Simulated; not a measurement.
Computed with an electronic-structure code on PBE0-D4/def2-TZVP structures; ΔE is electronic, products minus reactants. CBS: MP2 limit from def2 TZ/QZ plus the TZ coupled-cluster correction, frozen cores. DFT in def2-TZVPP. B3LYP here is the variant with VWN-RPA as its local correlation; programs differ in this. def2 core potentials past Kr. For Sn, Te outer-core shells are correlated without core-valence functions, which leaves a few kJ/mol of doubt a bond. One conformer a species, not always the lowest.

Consider the substitution at a C–Te bond: `CC(C)[Te]B(O)O` + `[OH][Sn][Cl]` → `CC(C)[O][Sn][Cl]` + `OB(O)[TeH]`.

| level | ΔE (kJ/mol) | difference from CCSD(T)/CBS |
| --- | --- | --- |
| PBE-D4 | 31.9 | -9.6 |
| r2SCAN-D4 | 30.7 | -10.8 |
| PBE0-D4 | 31.6 | -9.9 |
| B3LYP-D4 | 26.5 | -15.0 |
| ωB97X-V | 27.4 | -14.1 |
| ωB97M-V | 30.6 | -10.9 |
| B2PLYP | 33.2 | -8.3 |
| PBE | 32.6 | -8.9 |
| r2SCAN | 31.0 | -10.5 |
| PBE0 | 32.4 | -9.1 |
| B3LYP | 27.3 | -14.2 |
| HF/def2-TZVPP | 19.1 | -22.4 |
| MP2/def2-TZVPP | 47.8 | 6.3 |
| SCS-MP2/def2-TZVPP | 41.5 | 0.0 |
| CCSD/def2-TZVPP | 33.8 | -7.7 |
| CCSD(T)/def2-TZVPP | 35.8 | -5.7 |
| HF/def2-QZVPP | 19.9 | -21.6 |
| MP2/def2-QZVPP | 51.4 | 9.9 |
| SCS-MP2/def2-QZVPP | 45.0 | 3.5 |
| HF/CBS(def2) | 20.0 | -21.5 |
| MP2/CBS(def2) | 53.5 | 12.0 |
| CCSD/CBS(def2) | 39.5 | -2.0 |
| CCSD(T)/CBS | 41.5 | 0 |

Largest T1 diagnostic among the species: 0.017.

In def2-TZVPP, CCSD(T) changes the Hartree–Fock value by +16.7 kJ/mol (the triples alone add +2.0 kJ/mol) and MP2 changes it by +28.7 kJ/mol.

CCSD(T)/CBS has its own doubt, a few kJ/mol and more with outer-core shells, so smaller differences from it don't rank the levels.

Wall-clock times of runs on species here (4 to 16 atoms): PBE-D4/def2-TZVPP single point (4 runs), 0.7 to 2.6 s each on 2 to 4 threads, plus one NVIDIA H100 GPU for 2 of the runs; PBE0-D4/def2-TZVP vibrational analysis (3 runs), 16 s to 2.9 min each on 2 to 4 threads, plus one NVIDIA H100 GPU for one of the runs. They ran on AMD EPYC 7R13 or Arm Neoverse V2 (where recorded). Some hosts and some GPUs were shared, so the times are rough. The program was a development build.
